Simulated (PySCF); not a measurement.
Isomers of C11H12.

All values: PBE0/pcSseg-1 (PySCF) at GFN2-xTB geometries, gas phase, one conformer each.

(1) Rank by LUMO energy, lowest first.
A. `[CH2:1]=[CH:2][C:3]1=[CH:4][CH:5]=[C:6]([CH3:7])[C:8](=[CH2:9])[CH:10]=[CH:11]1` with C1–C2–C3–C4 -169°
B. `[CH2:1]=[CH:2][CH2:3][c:4]1[cH:5][cH:6][cH:7][cH:8][c:9]1[CH:10]=[CH2:11]` with C1–C2–C3–C4 -129°, C2–C3–C4–C5 -98°, C8–C9–C10–C11 -36°
C. `[CH3:1][C:2]#[C:3][CH2:4][c:5]1[cH:6][cH:7][cH:8][cH:9][c:10]1[CH3:11]` with C3–C4–C5–C6 -106°
D. `C(#C)C#C[C@@H]1C[C@H]2C[C@@H]1CC2`
E. `[CH2:1]=[CH:2][CH2:3][C@H:4]1[CH2:5][c:6]2[cH:7][cH:8][cH:9][cH:10][c:11]21` with C1–C2–C3–C4 -118°, C2–C3–C4–C5 73°

(2) Rank by the lowest IAO charge on any atom, lowest value first.
A. `[CH2:1]=[CH:2][CH2:3][C@H:4]1[CH2:5][c:6]2[cH:7][cH:8][cH:9][cH:10][c:11]21` with C1–C2–C3–C4 -118°, C2–C3–C4–C5 73°
B. `[CH2:1]=[C:2]([CH3:3])[C@@H:4]1[CH2:5][c:6]2[cH:7][cH:8][cH:9][cH:10][c:11]21` with C1–C2–C4–C5 -109°
C. `C#CC#C[C@@H]1C[C@@H]2CC[C@H]1C2`

(3) Rank by HOMO energy, lowest first.
A. `[C@H]12CC[C@@H](C[C@H]2C#CC#C)C1`
B. `[CH2:1]=[C:2]1[CH2:3][C@:4]1([CH3:5])[c:6]1[cH:7][cH:8][cH:9][cH:10][cH:11]1` with C3–C4–C6–C7 128°
C. `[CH2:1]=[C:2]([CH3:3])[C@@H:4]1[CH2:5][c:6]2[cH:7][cH:8][cH:9][cH:10][c:11]21` with C1–C2–C4–C5 -109°
D. `[CH2:1]=[CH:2][C:3]1=[CH:4][CH:5]=[C:6]([CH3:7])[C:8](=[CH2:9])[CH:10]=[CH:11]1` with C1–C2–C3–C4 -169°

Results:

(1) A (-1.65 eV), B (-0.85 eV), D (-0.41 eV), E (-0.24 eV), C (-0.06 eV).

(2) B (-0.424 e), A (-0.326 e), C (-0.273 e).

(3) A (-7.05 eV), C (-6.89 eV), B (-6.74 eV), D (-5.65 eV).

All values together:

| SMILES | μ (D) | HOMO (eV) | LUMO (eV) | lowest IAO charge (e) | highest IAO charge (e) | lowest Hirshfeld charge (e) | highest Hirshfeld charge (e) |
| --- | --- | --- | --- | --- | --- | --- | --- |
| C=C1C[C@]1(C)c1ccccc1 | 0.49 | -6.74 | -0.13 | -0.416 (C) | +0.159 (H) | -0.114 (C) | +0.051 (H) |
| CC#CCc1ccccc1C | 0.70 | -6.82 | -0.06 | -0.434 (C) | +0.170 (H) | -0.119 (C) | +0.059 (H) |
| C=CCc1ccccc1C=C | 0.23 | -6.66 | -0.85 | -0.329 (C) | +0.153 (H) | -0.104 (C) | +0.050 (H) |
| C#CC#C[C@@H]1C[C@@H]2CC[C@H]1C2 | 1.58 | -7.05 | -0.41 | -0.273 (C) | +0.208 (H) | -0.091 (C) | +0.095 (H) |
| C=CC[C@H]1Cc2ccccc21 | 0.32 | -6.84 | -0.24 | -0.326 (C) | +0.152 (H) | -0.107 (C) | +0.050 (H) |
| C=C(C)[C@@H]1Cc2ccccc21 | 0.30 | -6.89 | -0.33 | -0.424 (C) | +0.154 (H) | -0.122 (C) | +0.052 (H) |
| C=CC1=CC=C(C)C(=C)C=C1 | 0.64 | -5.65 | -1.65 | -0.421 (C) | +0.155 (H) | -0.117 (C) | +0.049 (H) |

Conformers: `[CH2:1]=[C:2]1[CH2:3][C@:4]1([CH3:5])[c:6]1[cH:7][cH:8][cH:9][cH:10][cH:11]1` with C3–C4–C6–C7 128°; `[CH3:1][C:2]#[C:3][CH2:4][c:5]1[cH:6][cH:7][cH:8][cH:9][c:10]1[CH3:11]` with C3–C4–C5–C6 -106°; `[CH2:1]=[CH:2][CH2:3][c:4]1[cH:5][cH:6][cH:7][cH:8][c:9]1[CH:10]=[CH2:11]` with C1–C2–C3–C4 -129°, C2–C3–C4–C5 -98°, C8–C9–C10–C11 -36°; `[CH2:1]=[CH:2][CH2:3][C@H:4]1[CH2:5][c:6]2[cH:7][cH:8][cH:9][cH:10][c:11]21` with C1–C2–C3–C4 -118°, C2–C3–C4–C5 73°; `[CH2:1]=[C:2]([CH3:3])[C@@H:4]1[CH2:5][c:6]2[cH:7][cH:8][cH:9][cH:10][c:11]21` with C1–C2–C4–C5 -109°; `[CH2:1]=[CH:2][C:3]1=[CH:4][CH:5]=[C:6]([CH3:7])[C:8](=[CH2:9])[CH:10]=[CH:11]1` with C1–C2–C3–C4 -169°.

Cost: 7 timed runs behind this (PBE0/pcSseg-1 NMR shielding; inputs of 23 atoms) needed 35 s to 3 min of wall time each (median 59 s), on one thread of various AMD EPYC, Arm Neoverse and Intel Xeon processors (where recorded). Some hosts were shared with other jobs.
